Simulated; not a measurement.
HKO (SMILES [OH][K]), singlet, geometry from GFN2-xTB (such geometries of metal compounds can be far from the true shape).

Input for the program:
Input:
```yaml
crystal:
  periodic: [false, false, false]
  atoms:
    - {symbol: K, position_ang: [-0.50522172, -0.27212366, -0.43658858]}
    - {symbol: O, position_ang: [1.02773019, 0.48242277, 0.88515464]}
    - {symbol: H, position_ang: [1.37737114, 1.31096739, 1.21394595]}
basis:
  gaussian:
    orbitals: STO-3G
hamiltonian:
  xc: pbe
```

### Question
What does this run give for the number of basis functions, total energy?

### Answer

```yaml
number_of_basis_functions: 19
total_energy: -668.166737 Ha
```
